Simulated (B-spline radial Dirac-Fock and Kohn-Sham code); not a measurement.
## Lβ3 (L1-M3) energies across the elements Bk to Sg

These are calculated numbers from a B-spline atomic structure program; the model is ΔSCF Dirac-Fock with Breit, self-energy and vacuum polarisation, finite nucleus, configuration average. Free neutral atoms. No correlation.

The screening constant σ is defined by E = 0.1389·Ry·(Z − σ)², the hydrogen-like form of Moseley's law.

```tsv
Z	element	computed (eV)	tabulated (eV)	√E	σ
97	Bk	20281.5	20280.0	142.41	-6.60
98	Cf	20893.5	20894.0	144.55	-7.15
99	Es	21522.9	21523.0	146.71	-7.72
100	Fm	22169.4	22169.0	148.89	-8.31
101	Md	22834.7	22835.0	151.11	-8.93
102	No	23519.1	23519.0	153.36	-9.56
103	Lr	24221.8	24223.0	155.63	-10.22
104	Rf	24945.8	24872.0	157.94	-10.90
105	Db	?	?	?	?
106	Sg	26458.8	–	162.66	-12.33
```

Question: Estimate the missing row, Db.

Answer: Computed 25691.2 eV, √E = 160.28, σ = -11.60.

Tabulated energies: xraylib 4.2 line table, elements in their standard states.
